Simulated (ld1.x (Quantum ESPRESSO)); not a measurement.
**Scattering properties, PAW potential for Zn (Z = 30)**

| Property | Result |
| --- | --- |
| Element | Zn |
| Generator | ld1.x (Quantum ESPRESSO) 7.5 |
| Type | PAW |
| Functional | PW91 |
| Relativity | fully relativistic |
| Frozen core | [Ne] |
| Valence charge | 20 |
| Reference configuration | 3s2 3p6 3d10 4s1.75 4p0.25 |
| Partial waves | 3s (bound): rcut 1.15, rcutus 1.35 bohr; 4s (bound): rcut 1.15, rcutus 1.35 bohr; 3p (bound): rcut 1.00, rcutus 1.20 bohr; 4p (bound): rcut 1.00, rcutus 1.20 bohr; 3d (bound): rcut 1.05, rcutus 1.15 bohr; 3d channel at 1.25 Ry: rcut 1.05, rcutus 1.15 bohr; 4f channel at 0.35 Ry: rcut 1.20, rcutus 1.35 bohr |
| Local potential | all-electron potential smoothed inside 1.15 bohr (lloc = -1) |
| Core correction | a·sin(br)/r model core, default radius (ld1.x builds one for every PAW set, though the input has nlcc=.false.) |
| Augmentation charge | BESSEL, radius 0.75 bohr |

Open shells are filled in proportion to 2j + 1 (rel_dist='average').

The phase is arctan(r·u′/u) with u = r·R(r), unwrapped; energies in Ry, scanned from -12 to 5 Ry. A pole is an energy at which the radial function vanishes at the test radius. The pseudo phase is shifted by a multiple of π to meet the all-electron one at the reference energy, and phase errors are pseudo minus all-electron; the curves can meet again beyond the range given. Levels narrower than the energy grid can be missing from the lists of poles.

Task: For each channel, where are the poles, and over which energies does the pseudopotential scatter like the atom?

Result:

| channel | radius (bohr) | reference energy (Ry) | poles, all-electron | poles, pseudo | unbroken range about the reference energy with phases within 0.05 rad | phase error 1 Ry above the reference energy (rad) |
| --- | --- | --- | --- | --- | --- | --- |
| s | 1.50 | -0.47 | -9.29 | -9.29 | the whole range | +0.000 |
| p1/2 | 1.50 | -0.11 | -5.96 | -5.96 | the whole range | -0.000 |
| p3/2 | 1.50 | -0.11 | -5.70 | -5.70 | the whole range | -0.000 |
| d3/2 | 1.50 | -0.81 | 0.02 | 0.02 | the whole range | +0.000 |
| d5/2 | 1.50 | -0.79 | 0.06 | 0.06 | the whole range | +0.000 |
| f5/2 | 1.50 | 0.35 | none | none | the whole range | +0.000 |
| f7/2 | 1.50 | 0.35 | none | none | the whole range | +0.000 |

The ghost test of this file was not conclusive.

Phases in the s channel:

```tsv
E (Ry)	all-electron	pseudo
-12.00	1.323	1.323
-11.52	1.306	1.306
-11.04	1.278	1.278
-10.56	1.221	1.222
-10.08	1.020	1.020
-9.60	-1.199	-1.199
-9.12	-1.631	-1.631
-8.64	-1.710	-1.710
-8.16	-1.746	-1.746
-7.68	-1.770	-1.770
-7.20	-1.789	-1.788
-6.72	-1.805	-1.805
-6.24	-1.821	-1.821
-5.76	-1.837	-1.836
-5.28	-1.853	-1.853
-4.80	-1.871	-1.871
-4.32	-1.890	-1.890
-3.84	-1.912	-1.912
-3.36	-1.937	-1.937
-2.88	-1.966	-1.966
-2.40	-2.001	-2.001
-1.92	-2.043	-2.043
-1.44	-2.096	-2.096
-0.96	-2.163	-2.163
-0.48	-2.250	-2.250
0.00	-2.369	-2.369
0.48	-2.532	-2.532
0.96	-2.758	-2.757
1.44	-3.052	-3.050
1.92	-3.385	-3.380
2.40	-3.692	-3.686
2.88	-3.932	-3.926
3.36	-4.108	-4.101
3.84	-4.234	-4.228
4.32	-4.328	-4.322
4.80	-4.399	-4.392
```

Time and hardware: the run behind this took 2.9 s of wall time on one thread (processor not recorded).
